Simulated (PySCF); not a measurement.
H$_{8}$Si$_{3}$, charge +1, doublet, geometry from GFN2-xTB (a state made from the parent by changing its charge; the spin is typed, not shown lowest). Base run: SVWN5/6-31G* (PySCF).

Input for PySCF:
```python
from pyscf import gto, scf, dft

mol = gto.M(
    atom='''
Si    1.73006259    0.88617971   -0.01821925
Si    0.21430832   -1.03910606   -0.11847187
Si   -1.93611862    0.11291389    0.13212917
H     3.05494759    0.29289400   -0.13804698
H     1.35438441    1.72882927   -1.14918317
H     1.47531091    1.50967649    1.27664176
H     0.46584425   -2.03082472    0.92986925
H     0.32388443   -1.79829328   -1.36643948
H    -2.00324331    1.05008294   -0.98479523
H    -1.86962290    0.76938187    1.43401237
H    -2.91703742   -0.96157215    0.06180881
''',
    basis='6-31g*',
    charge=1,
    spin=1,
    verbose=3,
)

mf = dft.UKS(mol)
mf.xc = 'lda,vwn'
mf.kernel()
mf.analyze()
```

The base run was repeated with changes; each row names its change, and settings that it needs were set with it.

```
change                                                           ΔE vs base (kcal/mol)  <S^2>  SCF cycles        outcome
---------------------------------------------------------------  ---------------------  -----  ----------  -------------
base                                                                             0.000  0.751           9      converged
charge = 2; multiplicity = 1                                                     352.6  0.000          12      converged
reference = restricted open-shell                                                0.194  0.750           9      converged
charge = 1; multiplicity = 4                                                         -      -          50  not converged
charge = 2; multiplicity = 3                                                         ?      ?          14      converged
charge = 3; multiplicity = 2                                                         -      -          36  not converged
charge = 1; multiplicity = 4; reference = restricted open-shell                      -      -          50  not converged
charge = 3; multiplicity = 2; reference = restricted open-shell                      -      -          50  not converged
charge = 0; multiplicity = 1                                                    -206.5  0.000           8      converged
charge = 1; multiplicity = 6                                                         -      -          30  not converged
```

Problem. Some entries are withheld; supply them.

Solution. 
- charge = 2; multiplicity = 3, ΔE vs base (kcal/mol): 360.1
- charge = 2; multiplicity = 3, <S^2>: 2.001

Open shells are given as the SCF converged; they aren't shown to be the lowest states, and a large step between rows can be another state.

All states are at the same geometry, so the differences are vertical. Another spin state of an ion may lie lower. Anions depend strongly on diffuse functions, and one that lies above the neutral species isn't bound at this level. A row whose <S^2> is well above S(S+1) is a mixture of spin states.
